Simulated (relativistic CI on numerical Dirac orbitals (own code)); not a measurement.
**Es LXIX: q coefficients and field-shift factors**

Computed by Dirac-Coulomb-Breit CI, separate exchange-only KLI orbitals for each configuration, derivatives by finite differences, unscaled Slater integrals, QED left out (own radial code, finite nucleus).

Configuration list (outside the closed core [Ar] 3d10): 4s²4p, 4s²4d, 4s4p², 4p³, 4s²4f, 4s4p4d, 4s4p4f, 4p4d². Levels of other configurations are missing.

With x = (α/α₀)² − 1 an excitation energy changes as ω = ω₀ + qx; K = 2q/ω₀ is the relative enhancement. Terms are leading LS components, so labels can repeat. The field-shift factor is F = δν/δ⟨r²⟩ for the transition from the lowest level.

Lowest level 4s²4p ²P°1/2.

```tsv
Level	ω₀ (cm⁻¹)	q (cm⁻¹)	K	F (GHz/fm²)
4s4p² ⁴P1/2	1413017	435200	0.616	-25800
4s²4p ²P°3/2	3817394	5.671e+06	2.97	-4590
4s4p² ⁴P3/2	5042079	6.078e+06	2.41	-30100
4s4p² ²D5/2	5158014	6.088e+06	2.36	-30000
4s4p² ²D3/2	5311188	6.064e+06	2.28	-28800
4s4p² ²P1/2	5337068	6.072e+06	2.28	-30100
4s²4d ²D3/2	5912388	5.846e+06	1.98	-5720
4s²4d ²D5/2	6640686	6.634e+06	2	-4490
4p³ ²P°3/2	6689470	6.516e+06	1.95	-54200
4s4p4d ⁴F°3/2	7005369	6.235e+06	1.78	-30500
4s4p4d ⁴F°5/2	7114859	6.256e+06	1.76	-30100
4s4p4d ⁴D°1/2	7284996	6.267e+06	1.72	-30100
4s4p4d ²P°3/2	7318074	6.287e+06	1.72	-30900
4s4p4d ⁴P°5/2	7861024	7.033e+06	1.79	-29900
4s4p4d ²F°7/2	7948568	7.057e+06	1.78	-29700
4s4p4d ²F°5/2	8026016	7.06e+06	1.76	-30100
4s4p4d ²P°3/2	8047382	7.063e+06	1.76	-30600
4s²4f ²F°5/2	8734256	6.646e+06	1.52	-4250
4s4p² ⁴P5/2	8925624	1.173e+07	2.63	-34500
4s²4f ²F°7/2	8975601	6.862e+06	1.53	-4380
4s4p² ²S1/2	9150173	1.175e+07	2.57	-34500
4s4p² ²P3/2	9192272	1.172e+07	2.55	-34500
4s4p4f ⁴G5/2	9943437	7.011e+06	1.41	-29700
```

At this charge energies of transitions that change n are usually good to better than 1 %, and those within a shell (Δn = 0) to a few per cent.
